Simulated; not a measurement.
PBE against CCSD(T) for MgCl. Each level is taken at its own relaxed geometries (where no basis is named, def2-TZVP; correlated levels with the program's default frozen cores; DFT functionals carry a dispersion term only where D3 is named; B3LYP without a tag has the VWN-RPA local term).

The structure compared is the lowest at CCSD(T) among those that both levels reach and that pass the checks made (modes over 15 cm⁻¹, clear bonding, no singlet with degenerate open orbitals and, where defined, T1 under 0.022 for singlets or 0.03 for open shells and <S²> within 0.1 of the pure value). Its geometry at CCSD(T):

```xyz
2

Mg    -0.6536    -0.6476    -0.6170
Cl     0.6536     0.6476     0.6170
```
Charge 0, spin multiplicity 2.

```csv
quantity,B3LYP/6-31G*,HF/6-31G*,PBE,r2SCAN,B3LYP (VWN5),PBE0,CCSD(T),PBE − CCSD(T)
mean Cl–Mg bond of the doublet (Å),2.238,2.235,2.226,2.212,2.222,2.211,2.216,+0.010
highest mode of the doublet (cm⁻¹),439,455,439,454,443,454,458,-20
```

Open shells are unrestricted. CCSD(T) started from a stationary point reached with PBE0/def2-TZVP. Multiplicity 4 is left out (unconverged or unlike at the two levels, or too high above the lowest end found). The multiplicity alone is fixed; the levels may sit in different spatial states. 

CCSD(T) is a level with limits of its own, so these are differences from it and not errors. Differences are taken before rounding.
Like structures have the same bonds, angles within 12° and torsions within 30°; open shells and d-metal species must also agree within 0.045 Å and 12 % in the top mode, and such a diatomic may not be both longer by over 0.015 Å and stiffer by over 3 % at one level, to screen out the grossest mismatches of electronic state.
CCSD(T): Frozen core orbitals: 6, fewer than the noble-gas cores hold.
Bonds are judged by distance (1.2 times the sum of covalent radii, 1.32 for bridging hydrogen, 1.5 where pieces are held stiffly; atoms across a flat four-ring of two O, N, S or halogen bridges, and doubly bridged s-block atoms, are not joined).
